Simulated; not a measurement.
A geometry optimisation was started from the structure below. [TiCl3(OSiH3)]+ (intended: bonds 3 Cl–Ti, 3 H–Si, 1 O–Si, 1 O–Ti), all coordinates scaled by 1.25.

```xyz
9

Ti    -1.1611     1.1505     0.8885
Cl    -0.9454     3.8047     1.0486
Cl    -0.6041     0.2284     3.3154
Cl    -3.7210     0.5696     0.4861
O      0.1120     0.2676    -0.5525
Si     1.3472    -1.2244    -1.1799
H      2.7409    -1.2634     0.0230
H      1.8949    -0.7694    -2.8721
H      0.3367    -2.7636    -1.1571
```
Charge +1, spin multiplicity 2.

Does this structure survive relaxation with PBE/def2-TZVP, unrestricted, and what comes out?

After 38 energy evaluations the energy has fallen by 153.1 kcal/mol and the structure survives: the stretched bonds contract, and the Cl3Ti–O–SiH3 skeleton is kept, with a nearly linear Ti–O–Si link and no Ti–Si bond. Against the start: Newly counted as bonds: Si6–H7 (1.84 → 1.51 Å), Si6–H8 (1.84 → 1.48 Å), Si6–H9 (1.84 → 1.52 Å). The end point (C1, close to Cs): minimum.

Final geometry:
```xyz
9

Ti    -1.0294     0.9263     0.8987
Cl    -0.3781     3.0154     0.7801
Cl    -0.9655     0.3037     2.9924
Cl    -3.0691     0.6398     0.1500
O      0.0801    -0.0595    -0.1182
Si     1.1242    -0.9871    -1.0486
H      2.4679    -0.8958    -0.3604
H      1.0970    -0.5248    -2.4553
H      0.6730    -2.4181    -0.8388
```

At the end point <S²> = 0.75. The multiplicity was held at 2; other spin states were not compared, and one may lie lower. Bonds are judged by distance (1.2 times the sum of covalent radii, 1.32 for bridging hydrogen, 1.5 where pieces are held stiffly; atoms across a flat four-ring of two O, N, S or halogen bridges, and doubly bridged s-block atoms, are not joined).
